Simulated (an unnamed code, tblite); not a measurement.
Cost and result up the ladder for Ga(NH2tBu)Me3 (C7H20GaN) (29 atoms). Total charge 0; singlet. Geometry: PBE-D4/def2-SVP.

| atom | x (Å) | y (Å) | z (Å) |
| --- | --- | --- | --- |
| Ga1 | 1.227 | 0.256 | 1.218 |
| N2 | -0.795 | 0.022 | 0.347 |
| C3 | -1.167 | -0.228 | -1.082 |
| C4 | -2.695 | -0.370 | -1.196 |
| C5 | -0.681 | 0.964 | -1.915 |
| C6 | -0.477 | -1.521 | -1.535 |
| H7 | -1.180 | -0.735 | 0.932 |
| H8 | -1.271 | 0.875 | 0.676 |
| H9 | -3.065 | -1.220 | -0.586 |
| H10 | -2.999 | -0.554 | -2.246 |
| H11 | -3.210 | 0.552 | -0.854 |
| H12 | -1.147 | 1.911 | -1.571 |
| H13 | 0.417 | 1.079 | -1.844 |
| H14 | -0.953 | 0.822 | -2.979 |
| H15 | 0.624 | -1.429 | -1.468 |
| H16 | -0.784 | -2.382 | -0.906 |
| H17 | -0.749 | -1.752 | -2.583 |
| C18 | 2.006 | 1.835 | 0.258 |
| H19 | 1.285 | 2.672 | 0.154 |
| H20 | 2.394 | 1.588 | -0.752 |
| H21 | 2.865 | 2.224 | 0.846 |
| C22 | 2.060 | -1.549 | 0.950 |
| H23 | 2.900 | -1.670 | 1.667 |
| H24 | 2.481 | -1.694 | -0.067 |
| H25 | 1.352 | -2.382 | 1.147 |
| C26 | 0.490 | 0.615 | 3.058 |
| H27 | -0.117 | -0.228 | 3.454 |
| H28 | -0.134 | 1.534 | 3.103 |
| H29 | 1.324 | 0.766 | 3.775 |

The unnamed code on 4 threads of Arm Neoverse V2 on a shared host; xTB runs through tblite. Times are rough, summed over both states, and most runs start from the orbitals of an earlier one. B2PLYP/def2-TZVP serves as the yardstick here, not as an exact answer. The other state is a doublet.

The xTB rows come from tblite. Correlated methods freeze 17 core orbitals; core or outer-core shells of Ga are correlated, in sets that lack core-valence functions.

Run but left out: PBE-D4/def2-TZVP (charge +1 doublet: an occupied level 0.27 eV above an empty one).

Correlated methods converge slowly with the basis.

Raw xTB energies of ions are shifted by several eV.

| level | functions | wall time | vertical IE (eV) | difference from B2PLYP/def2-TZVP (eV) |
| --- | --- | --- | --- | --- |
| GFN2-xTB | 61 | – | 12.19 | 3.64 |
| GFN1-xTB | 81 | – | 12.95 | 4.40 |
| PBE0-D4/def2-TZVP | 416 | 64 s | 8.50 | -0.05 |
| B2PLYP/def2-TZVP | 416 | 1.9 min | 8.55 | 0.00 |
